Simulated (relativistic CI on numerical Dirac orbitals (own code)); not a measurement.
# Sg XLIX: sensitivity of the levels to the model

Base calculation: Dirac-Coulomb-Breit CI, orbitals from a KLI potential per configuration, model QED (radiative potential, 1s self-energy scaled to tabulated hydrogen-like ionisation energies), unscaled Slater integrals.

Configurations in the expansion (outside the closed core [Ar] 3d10): 4s²4p⁶4d¹⁰4f¹², 4s²4p⁶4d⁹4f¹³, 4s²4p⁶4d¹⁰4f¹¹5s, 4s²4p⁶4d⁸4f¹⁴, 4s²4p⁶4d¹⁰4f¹⁰5s², 4s²4p⁶4d¹⁰4f¹¹5p, 4s²4p⁵4d¹⁰4f¹³, 4s²4p⁶4d¹⁰4f¹⁰5s5p, 4s²4p⁶4d⁹4f¹²5s, 4s²4p⁶4d¹⁰4f¹¹5d, 4s²4p⁶4d⁹4f¹¹5s², 4s²4p⁶4d¹⁰4f¹⁰5p², 4s²4p⁶4d¹⁰4f¹⁰5s5d, 4s²4p⁴4d¹⁰4f¹⁴, 4s4p⁶4d¹⁰4f¹³, 4s²4p⁶4d⁸4f¹³5s, 4s²4p⁶4d¹⁰4f¹¹5f, 4s²4p⁶4d⁹4f¹²5p, 4s²4p⁵4d⁹4f¹⁴, 4s²4p⁶4d¹⁰4f¹¹6s, 4s²4p⁶4d¹⁰4f¹¹5g, 4s²4p⁶4d¹⁰4f¹¹6p, 4s²4p⁶4d⁸4f¹³5d, 4s²4p⁵4d¹⁰4f¹²5s, 4p⁶4d¹⁰4f¹⁴, 4s²4p⁶4d¹⁰4f¹¹6d, 4s4p⁶4d⁹4f¹⁴, 4s²4p⁶4d¹⁰4f¹¹7s, 4s²4p⁴4d¹⁰4f¹³5s, 4s4p⁵4d¹⁰4f¹⁴, 4s4p⁶4d¹⁰4f¹²5s, 4s4p⁵4d¹⁰4f¹³5s, 4p⁶4d¹⁰4f¹³5s, 4s4p⁶4d¹⁰4f¹²6s, 4p⁶4d¹⁰4f¹³5p. Levels of other configurations are missing.

Variants: (1) P86 correlation estimate; (2) Breit term removed; (3) configuration mixing switched off. Shifts of the energy above 4s²4p⁶4d¹⁰4f¹² ³H6, in eV, for the lowest level and the first level of each name with at least 55 % of one term (blank where a level changes its place among those of its configuration and J or its character, or is not in the variant):

| Level | Base | Δ(1) | Δ(2) | Δ(3) |
| --- | --- | --- | --- | --- |
| 4s²4p⁶4d¹⁰4f¹² ³H6 | 0.000 | 0.000 | 0.000 | 0.000 |
| 4s²4p⁶4d¹⁰4f¹² ³F4 | 1.891 | 0.000 | -0.310 | +0.220 |
| 4s²4p⁶4d¹⁰4f¹² ³P0 | 21.503 | 0.000 | -0.860 | +1.028 |
| 4s²4p⁶4d¹⁰4f¹² ³H5 | 26.958 | 0.000 | +0.646 | -0.022 |
| 4s²4p⁶4d¹⁰4f¹² ³F3 | 30.089 | 0.000 | +0.358 | +0.164 |
| 4s²4p⁶4d¹⁰4f¹² ³P2 | 36.730 | 0.000 | +0.308 | +0.363 |
| 4s²4p⁶4d¹⁰4f¹² ¹I6 | 38.368 | 0.000 | +0.957 | +0.010 |
| 4s²4p⁶4d¹⁰4f¹² ³P1 | 41.254 | 0.000 | -0.014 | +0.496 |
| 4s²4p⁶4d¹⁰4f¹² ³H4 | 56.058 | 0.000 | +1.368 | +0.046 |
| 4s²4p⁶4d¹⁰4f¹² ¹S0 | 78.118 | 0.000 | +0.665 | +1.167 |
| 4s²4p⁶4d¹⁰4f¹¹5s ⁵I°8 | 376.324 | +1.568 | -1.746 | +0.386 |
| 4s²4p⁶4d¹⁰4f¹¹5s ³I°7 | 378.990 | +1.568 | -1.830 | +0.490 |
| 4s²4p⁶4d¹⁰4f¹¹5s ³D°3 | 392.976 | +1.568 | -2.679 | +1.268 |
| 4s²4p⁶4d¹⁰4f¹¹5s ⁵I°7 | 403.517 | +1.568 | -1.166 | +0.361 |
| 4s²4p⁶4d¹⁰4f¹¹5s ³K°8 | 411.543 | +1.568 | -0.844 | +0.401 |
| 4s²4p⁶4d¹⁰4f¹¹5s ³P°0 | 416.266 | +1.568 | -1.923 | +1.371 |
| 4s²4p⁶4d¹⁰4f¹¹5s ³I°6 | 417.772 | +1.568 | -1.119 | +0.778 |
| 4s²4p⁶4d¹⁰4f¹¹5s ³L°9 | 419.375 | +1.568 | -0.467 | +0.323 |
| 4s²4p⁶4d¹⁰4f¹¹5s ⁵D°4 | 419.706 | +1.568 | -1.834 | +1.072 |

At this charge energies of transitions that change n are usually good to better than 1 %, and those within a shell (Δn = 0) to a few per cent.

Ionisation energy from the two ground configurations alone: base 2604.45 eV; P86 correlation estimate 2606.83 eV; Breit term removed 2605.42 eV.

LS names give the leading component of a level, which can be under half, so a name can repeat, a term be missing and a line seem to break the LS rules.

Time and hardware: 4 timed runs behind this needed 16 to 20 s of wall time each, on one thread (processor not recorded).
